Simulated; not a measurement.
W+, configuration [Xe] 4f14 5d4 6s1. Method: scalar-relativistic Kohn-Sham, PBE, spin-unpolarised, spherical densities, finite nucleus; Fermi nuclear charge, rms radius 5.3658 fm; computed with a radial shooting solver on a logarithmic mesh with Libxc functionals.

Unscreened Slater integrals over Kohn-Sham orbitals (cm^-1).

| integral | value |
|---|---|
| F0(5d,5d) | 101660 |
| F2(5d,5d) | 51360 |
| F4(5d,5d) | 33397 |
| F0(5d,6s) | 76975 |
| G2(5d,6s) | 22889 |
| F0(5d,4f) | 134000 |
| F2(5d,4f) | 28982 |
| F4(5d,4f) | 13337 |
| G1(5d,4f) | 11042 |
| G3(5d,4f) | 9490.6 |
| G5(5d,4f) | 7361.0 |
| F0(5d,5p) | 120960 |
| F2(5d,5p) | 56293 |
| G1(5d,5p) | 65302 |
| G3(5d,5p) | 39993 |
| F0(6s,6s) | 66797 |
| F0(6s,4f) | 87665 |
| G3(6s,4f) | 2560.5 |
| F0(6s,5p) | 83092 |
| G1(6s,5p) | 6360.9 |
| F0(4f,4f) | 333560 |
| F2(4f,4f) | 160940 |
| F4(4f,4f) | 101470 |
| F6(4f,4f) | 73148 |
| F0(4f,5p) | 193820 |
| F2(4f,5p) | 61759 |
| G2(4f,5p) | 27426 |
| G4(4f,5p) | 22047 |
| F0(5p,5p) | 158260 |
| F2(5p,5p) | 85143 |

Derived for the open shells (J is the average intra-shell exchange parameter used in DFT+U). 5d: Racah B = F2/49 - 5 F4/441 = 669.5 cm^-1, C = 35 F4/441 = 2651 cm^-1, C/B = 3.96, F4/F2 = 0.650, J = (F2 + F4)/14 = 6054 cm^-1.

Timing: the calculation behind this took 0.21 s of wall time on one thread (processor not recorded).
